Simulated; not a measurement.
Reaction (substitution at a C–Ge bond): `C[CH](C)[Ge][OH]` + `[NH2][Cd][OH]` → `CC(C)[O][Cd][NH2]` + `[OH][GeH]`

Calculated with an electronic-structure code (gas phase, PBE0-D4/def2-TZVP geometries, no zero-point term in ΔE). CBS: MP2 limit from def2 TZ/QZ plus the TZ coupled-cluster correction, frozen cores. Functionals use def2-TZVPP. Elements past krypton have def2 core potentials. For Cd, Ge outer-core shells are correlated without core-valence functions, which leaves a few kJ/mol of doubt a bond. Scalar relativity is left out up to krypton. Each species was taken in one conformer, which may not be the lowest.

`C[CH](C)[Ge][OH]`:

Cartesian coordinates in Å:
```
C -0.440 0.576 0.957
C -0.426 -0.090 -0.406
C 0.471 0.651 -1.395
Ge 0.115 -2.044 -0.448
O 0.522 -2.306 1.274
H -1.116 0.077 1.658
H 0.560 0.594 1.406
H -0.766 1.621 0.893
H -1.447 -0.095 -0.814
H 0.478 0.178 -2.383
H 1.508 0.687 -1.045
H 0.144 1.687 -1.533
H 0.397 -1.535 1.837
```

`[NH2][Cd][OH]`:

```xyz
6

N    -1.034    0.980    0.766
Cd    0.377   -0.024   -0.235
O     1.882   -0.763   -1.259
H    -1.107    0.671    1.729
H    -1.952    0.853    0.356
H     1.834   -1.716   -1.356
```

`CC(C)[O][Cd][NH2]`:

```xyz
15

C    -0.084   -1.582    0.879
C     1.042   -0.757    0.278
C     1.339    0.471    1.123
O     0.788   -0.422   -1.057
Cd   -0.760    0.710   -1.521
N    -2.334    1.859   -1.988
H    -0.293   -2.450    0.251
H    -0.999   -0.979    0.950
H     0.159   -1.931    1.886
H     1.948   -1.383    0.265
H     2.139    1.059    0.668
H     1.638    0.204    2.140
H     0.445    1.105    1.198
H    -2.976    1.385   -2.614
H    -2.053    2.711   -2.459
```

`[OH][GeH]`:

```xyz
4

O    -0.707   -0.063   -0.453
Ge    0.701    0.434    0.534
H    -1.286    0.681   -0.641
H     1.291   -1.052    0.560
```

```tsv
level	ΔE (kJ/mol)
PBE	52.9
BHLYP	44.3
CAM-B3LYP	45.1
HF/def2-QZVPP	34.0
```

Question: What does CCSD(T)/CBS give? (Best estimate.)

Answer: The calculation gave: +60.8 kJ/mol. The listed levels differ from it by -7.9, -16.5, -15.7, -26.8 kJ/mol.

Largest T1 diagnostic among the species: 0.016.

From BLYP to BHLYP (50 % exact exchange), in def2-TZVPP and without D4, ΔE moves by −3.4 kJ/mol. At CCSD(T), def2-SVP lies −42.2 kJ/mol from the extrapolated value and def2-TZVPP −9.9 kJ/mol.

CCSD(T)/CBS has its own doubt, a few kJ/mol and more with outer-core shells, so smaller differences from it don't rank the levels.

Wall-clock times of runs on species here (4 to 15 atoms): PBE0-D4/def2-TZVPP single point (4 runs), 1.1 to 13 s each on 2 to 4 threads, plus one NVIDIA H100 GPU for one of the runs; CCSD(T)/def2-SVP single point (4 runs), 1.1 to 18 s each on 2 to 4 threads, plus one NVIDIA H100 GPU for one of the runs; MP2/def2-QZVPP single point (2 runs), 11 to 56 s each on 2 to 4 threads, plus one NVIDIA H100 GPU for one of the runs; PBE0-D4/def2-TZVP vibrational analysis (4 runs), 14 s to 4.4 min each on 2 to 4 threads, plus one NVIDIA H100 GPU for one of the runs. They ran on AMD EPYC 7R13 or Arm Neoverse V1. The hosts and some GPUs were shared, so the times are rough. The program was a development build.
